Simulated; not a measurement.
Results of a calculation; reference values are marked as such.
Problem. Fl, 114 electrons, occupied as [Rn] 5f14 6d10 7s2 7p2 (a chosen configuration; the ground configuration is not known). Code: a radial shooting solver on a logarithmic mesh with Libxc functionals. Model: scalar-relativistic Kohn-Sham, r2SCAN, spin-polarised, spherical densities, finite nucleus; open shells are filled with parallel spins first (spin-orbit coupling, left out, can overturn this in heavy ions); meta-GGA in the generalised Kohn-Sham scheme; Fermi nuclear charge, rms radius 6.1 fm (estimated from 0.836 A^(1/3) + 0.57 fm). Some entries of the table are withheld. Estimate them.

orbital  occ.  eigenvalue (eV)  <r^2> (bohr^2)  r(max) (bohr)
1s up       1        -202026.6       0.0001318       0.005005
1s down     1        -202026.6       0.0001318       0.005005
2s down     1        -41550.81        0.001910        0.03306
2s up       1        -41550.81        0.001910        0.03306
2p up       3        -30792.38        0.002035        0.03107
2p down     3        -30792.38        0.002035        0.03107
3s up       1        -11208.34         0.01248        0.09611
3s down     1        -11208.33         0.01248        0.09611
3p up       3        -8340.554         0.01525         0.1053
3p down     3        -8340.549         0.01525         0.1053
3d up       5        -6661.229         0.01311        0.08761
3d down     5        -6661.225         0.01311        0.08761
4s up       1        -3242.274         0.05571         0.2134
4s down     1        -3242.265         0.05571         0.2134
4p up       3        -2313.885         0.07141         0.2403
4p down     3        -2313.877         0.07141         0.2403
4d up       5        -1672.911         0.07724         0.2434
4d down     5        -1672.903         0.07723         0.2434
4f up       7        -1087.786         0.06958         0.2051
4f down     7        -1087.778         0.06958         0.2051
5s up       1        -858.5605          0.2149         0.4253
5s down     1        -858.5344          0.2149         0.4253
5p up       3        -550.5574          0.2903         0.4891
5p down     3        -550.5392          0.2902         0.4891
5d up       5        -315.0131          0.3701         0.5368
5d down     5        -314.9911          0.3701         0.5368
6s up       1        -164.4352          0.8744         0.8368
6s down     1        -164.3665          0.8750         0.8368
5f up       7         -99.8115          0.5240         0.5875
5f down     7         -99.7786          0.5240         0.5874
6p up       3         -79.1584           1.375          1.017
6p down     3         -79.1575           1.376          1.017
6d up       5         -17.6606           2.789          1.293
6d down     5         -17.4800           2.691          1.292
7s up       1         -16.3184           5.503            (1)
7s down     1         -15.3332           5.106            (2)
7p up       2          -3.8591           14.12          2.837

Solution. 
(1) 7s up r(max) (bohr): 1.901
(2) 7s down r(max) (bohr): 1.872

The run behind this needed 0.43 s (wall time) on one thread (processor not recorded).
